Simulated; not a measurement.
Values are calculated unless marked as measured or tabulated.
All-electron atom: Br3+ in [Ar] 3d10 4s2 4p2.

Level of theory: Dirac Kohn-Sham, OLYP, spin-unpolarised, spherical densities, point nucleus; open shells fill j = l - 1/2 first (a radial shooting solver on a logarithmic mesh with Libxc functionals).

Energy parts (hartree):
| part | energy |
|---|---|
| total | -2605.18557 |
| kinetic | 2671.66523 |
| electron-nucleus | -6248.03692 |
| Hartree | 1063.45552 |
| exchange-correlation | -92.26940 |

Orbitals (lengths in bohr, moments of r in powers of bohr; r(max) is where P^2 peaks; r(90%) holds 90 % of the orbital's charge):
orbital  occ.  eigenvalue (hartree)       <r^4>  r(90%)     <r^2>   r(max)  small-component weight
1s1/2       2             -490.6461  0.00001561  0.0765  0.002461  0.02792                1.61e-02
2s1/2       2             -65.14974    0.003096   0.293   0.04228   0.1593                3.18e-03
2p1/2       2             -58.82325    0.002131   0.266   0.03250   0.1252                3.18e-03
2p3/2       4             -57.07754    0.002305   0.272   0.03394   0.1285                3.10e-03
3s1/2       2             -10.18073      0.1928   0.819    0.3486   0.4841                7.68e-04
3p1/2       2              -7.97774      0.2213   0.848    0.3618   0.4752                7.17e-04
3p3/2       4              -7.72576      0.2379   0.864    0.3753   0.4839                6.97e-04
3d3/2       4              -3.90522      0.3782   0.958    0.4200   0.4283                5.79e-04
3d5/2       6              -3.86482      0.3882   0.964    0.4256   0.4311                5.73e-04
4s1/2       2              -1.98297       11.14    2.26     2.710    1.374                1.35e-04
4p1/2       2              -1.47605       19.24    2.59     3.500    1.524                1.07e-04
4p3/2       0              -1.44937       20.41    2.63     3.607    1.548                1.04e-04
4d3/2       0              -0.77186       91.15    3.87     7.509    2.107                5.45e-05
4d5/2       0              -0.76949       92.34    3.88     7.563    2.116                5.42e-05
5s1/2       0              -0.73508       266.4    4.96     13.90    3.392                3.67e-05

The highest occupied level is 4p1/2 at -40.165 eV. The density falls to 0.001 e/bohr^3 at r = 3.29 bohr.

The run behind this took 0.17 s on one thread (processor not recorded).
